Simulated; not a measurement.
Start from `CC(C)BCl` and change one atom or group to get `C[CH](C)[Mg][OH]`.

PBE0-D4/def2-TZVP geometries, multiplicity 1. Each molecule was computed in one conformer, which needn't be the lowest.

```csv
property,`CC(C)BCl`
size of the dipole moment (ωB97M-V/def2-TZVPP) / D,1.28
HOMO energy (ωB97M-V/def2-TZVPP) / eV,-10.45
LUMO energy (PBE/def2-TZVPP) / eV,-2.19
size of the dipole moment (B3LYP/def2-TZVPP) / D,1.29
HOMO–LUMO gap (PBE/def2-TZVPP) / eV,4.62
HOMO–LUMO gap (PBE0/def2-TZVPP) / eV,6.97
```

What does the change do to each property? (Estimate.)

Computed: 
```tsv
property	`C[CH](C)[Mg][OH]`	shift
size of the dipole moment (ωB97M-V/def2-TZVPP) / D	0.22	-1.06
HOMO energy (ωB97M-V/def2-TZVPP) / eV	-8.51	1.94
LUMO energy (PBE/def2-TZVPP) / eV	-1.47	0.72
size of the dipole moment (B3LYP/def2-TZVPP) / D	0.17	-1.12
HOMO–LUMO gap (PBE/def2-TZVPP) / eV	3.77	-0.85
HOMO–LUMO gap (PBE0/def2-TZVPP) / eV	5.56	-1.41
```

With PBE0 the HOMO rises by 1.86 eV and the LUMO rises by 0.44 eV, so the gap narrows by about 1.42 eV. PBE moves the HOMO by 1.58 eV and ωB97M-V by 1.94 eV. Dipoles are sizes alone; their direction can turn.

B3LYP here is the variant with VWN-RPA as its local correlation; programs differ in this.

Positive LUMOs are unbound, so they and the gaps depend on the basis.

Wall times of runs on species here (13 atoms): PBE0-D4/def2-TZVPP single point (2 runs), 2.5 to 3.2 s each; B97M-V/def2-TZVPP single point (2 runs), 8.5 to 11 s each; PBE0-D4/def2-TZVP relaxation (2 runs), 49 to 52 s each; PBE0-D4/def2-TZVP vibrational analysis (2 runs), 2.5 to 3.2 min each. They ran on 4 threads of Arm Neoverse V1 (where recorded). Some hosts were shared with other jobs. The program was a development build.
